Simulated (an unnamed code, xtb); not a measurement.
## Relative energy of two structures of C3H10AlNO

Structure I is a singlet given by its coordinates and structure II is `C[O][Al]([CH3])[CH2]N`, a singlet. Both are isolated molecules in the gas phase, relaxed with B3LYP/def2-SVP; the shapes shown needn't be the lowest conformers.

I (Å):

```yaml
atoms:
  - { symbol: C, position_ang: [2.9824, 0.7050, -1.0707] }
  - { symbol: C, position_ang: [0.0258, -2.3072, 0.5031] }
  - { symbol: C, position_ang: [0.1419, 0.9724, 1.5375] }
  - { symbol: Al, position_ang: [0.8772, -0.5456, 0.5349] }
  - { symbol: N, position_ang: [1.1339, 0.1959, 2.4267] }
  - { symbol: O, position_ang: [2.2527, -0.3116, -0.4702] }
  - { symbol: H, position_ang: [4.0268, 0.7285, -0.6987] }
  - { symbol: H, position_ang: [3.0385, 0.5627, -2.1679] }
  - { symbol: H, position_ang: [2.5545, 1.7153, -0.8980] }
  - { symbol: H, position_ang: [0.7758, -3.1143, 0.5652] }
  - { symbol: H, position_ang: [-0.5306, -2.4619, -0.4378] }
  - { symbol: H, position_ang: [-0.6913, -2.4530, 1.3293] }
  - { symbol: H, position_ang: [0.4667, 2.0154, 1.4217] }
  - { symbol: H, position_ang: [-0.8611, 0.9532, 1.9851] }
  - { symbol: H, position_ang: [0.7225, -0.1873, 3.2779] }
  - { symbol: H, position_ang: [1.9533, 0.7426, 2.6920] }
```

Close contacts (Å): C1–O6 1.39, C2–Al4 1.96, C3–Al4 1.96, C3–N5 1.54, Al4–N5 2.05, Al4–O6 1.72, C1–H7 1.11, C1–H8 1.11, C1–H9 1.11, C2–H10 1.10, C2–H11 1.10, C2–H12 1.10, C3–H13 1.10, C3–H14 1.10, N5–H15 1.02, N5–H16 1.02.

II (Å):

```xyz
16

C    -1.3391    1.7721   -1.9920
C     2.2575    0.3496   -2.0742
C     0.4113   -1.8837   -0.0634
Al    0.6107   -0.2661   -1.1951
N    -0.9248   -2.1962    0.4943
O    -0.8393    0.6251   -1.3769
H    -2.1552    1.5183   -2.6947
H    -1.7612    2.4683   -1.2427
H    -0.5706    2.3287   -2.5648
H     2.1528    0.3381   -3.1740
H     2.5042    1.3891   -1.7940
H     3.1289   -0.2772   -1.8214
H     1.1329   -1.8271    0.7757
H     0.7679   -2.7677   -0.6281
H    -1.2627   -1.3985    1.0350
H    -1.5995   -2.2838   -0.2674
```

Question: Estimate E(II) − E(I) at the level CCSD(T)/def2-SVP + ΔMP2/def2-TZVPP.

Answer: Calculated at CCSD(T)/def2-SVP + ΔMP2/def2-TZVPP: E(II) − E(I) = +8.8 kcal/mol, so structure I lies lower.

The same difference at several levels:

```tsv
level	geometry	E(II) − E(I) (kcal/mol)	departure from the last row (kcal/mol)	job, with rough time for the two
B3LYP/def2-SVP	B3LYP/def2-SVP	+7.9	−0.9	optimisation, 3.8 min
HF/def2-SVP	B3LYP/def2-SVP	+8.9	+0.2	part of the CCSD(T) run
MP2/def2-SVP	B3LYP/def2-SVP	+10.5	+1.7	part of the CCSD(T) run
CCSD(T)/def2-SVP	B3LYP/def2-SVP	+10.1	+1.3	single point
CCSD(T)/def2-SVP + ΔMP2/def2-TZVPP	B3LYP/def2-SVP	+8.8		single point, 79 s
```

The levels shown agree on the order. The largest departure from CCSD(T)/def2-SVP + ΔMP2/def2-TZVPP is that of MP2/def2-SVP, 1.7 kcal/mol. A small imaginary or near-zero mode remains, so no thermal terms are given. Levels run at GFN2-xTB geometries aren't shown. The last row adds to CCSD(T) the change of the MP2 difference between the two basis sets, here −1.3 kcal/mol.

The correlated steps freeze 10 core orbitals. Run with the unnamed code, xtb 6.7.1; the last row on 2 threads of Intel(R) Xeon(R) Platinum 8375C CPU @ 2.90GHz (Ice Lake) on a shared host.
